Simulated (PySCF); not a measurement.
Circular dichroism: `InChI=1S/C4H9FO2Si/c1-8(6,7)4-2-3(4)5/h3-4,6-7H,2H2,1H3/t3-,4-/m1/s1`

Geometry (Å), atoms numbered from 1 in this order:
```xyz
17

C    -2.0506   -0.4419   -1.0245
Si   -0.8096    0.4602    0.0970
O    -0.2118    1.8015   -0.5984
O    -1.5221    0.9863    1.4753
C     0.6929   -0.6274    0.4352
C     1.9920   -0.0204    0.9111
C     1.8721   -0.5382   -0.4766
F     2.5345   -1.6944   -0.7885
H    -2.9123    0.1855   -1.2348
H    -1.6016   -0.7087   -1.9752
H    -2.4180   -1.3578   -0.5721
H    -0.6658    2.6320   -0.4797
H    -1.9126    0.3741    2.0909
H     0.5025   -1.6270    0.8068
H     2.5928   -0.5885    1.6051
H     2.0407    1.0482    1.0457
H     1.8697    0.1285   -1.3272
```

Computed, not measured: TDDFT wB97X-D/def2-SVPD circular dichroism and optical rotation, one conformer, gas phase (PySCF 2.14.0). Geometry: GFN2-xTB.

The molecule is flexible and this is one conformer; a measurement averages over conformers.

Task: Assign R or S to each stereocentre.

Result: C5 R, C7 R.

Task: List the lowest 12 singlet excitations with oscillator and rotatory strengths.

Result: Rotatory strengths R in 10⁻⁴⁰ esu² cm², velocity form and length form (origin at the centre of mass); f in length form.
| state | E (eV) | λ (nm) | f | R (velocity) | R (length) | main |
| --- | --- | --- | --- | --- | --- | --- |
| 1 | 7.43 | 167 | 0.053 | +30.7 | +29.5 | HOMO→LUMO 0.77 |
| 2 | 7.90 | 157 | 0.006 | -9.6 | -9.2 | HOMO→LUMO+1 0.67 |
| 3 | 8.19 | 151 | 0.004 | -7.9 | -8.1 | HOMO→LUMO+4 0.40, HOMO→LUMO+3 0.15 |
| 4 | 8.26 | 150 | 0.027 | -45.7 | -44.6 | HOMO−1→LUMO 0.61 |
| 5 | 8.42 | 147 | 0.019 | -6.4 | -4.7 | HOMO→LUMO+2 0.61 |
| 6 | 8.52 | 146 | 0.014 | +16.9 | +15.3 | HOMO−2→LUMO 0.33, HOMO−3→LUMO 0.14 |
| 7 | 8.61 | 144 | 0.028 | +56.5 | +54.9 | HOMO−3→LUMO 0.27, HOMO→LUMO+3 0.15 |
| 8 | 8.78 | 141 | 0.025 | -14.7 | -14.3 | HOMO−1→LUMO+1 0.33, HOMO−1→LUMO+4 0.18 |
| 9 | 8.85 | 140 | 0.020 | -3.9 | -4.0 | HOMO−1→LUMO+3 0.24, HOMO→LUMO+3 0.11 |
| 10 | 8.92 | 139 | 0.0007 | -2.1 | -1.5 | HOMO→LUMO+3 0.20, HOMO−1→LUMO+1 0.15 |
| 11 | 9.06 | 137 | 0.091 | -7.5 | -8.0 | HOMO−1→LUMO+2 0.50, HOMO−1→LUMO+4 0.12 |
| 12 | 9.17 | 135 | 0.015 | -11.5 | -10.0 | HOMO−3→LUMO+1 0.22, HOMO−4→LUMO 0.18 |

Among the states computed, the strongest CD band (largest |R|) is state 7. The largest dissymmetry factor in size, g = 4R/(D+G), with D and G the electric and magnetic dipole strengths, is -0.041 for state 10 (velocity form, f = 0.0007), among bands with |R| over 0.5. The mirror image has the same energies and oscillator strengths and all R with the opposite sign.

The PySCF run behind this (17 atoms in its input) took 3.4 min on one thread of Arm Neoverse V1, with a peak memory of 1.1 GiB. The host was shared with other jobs.
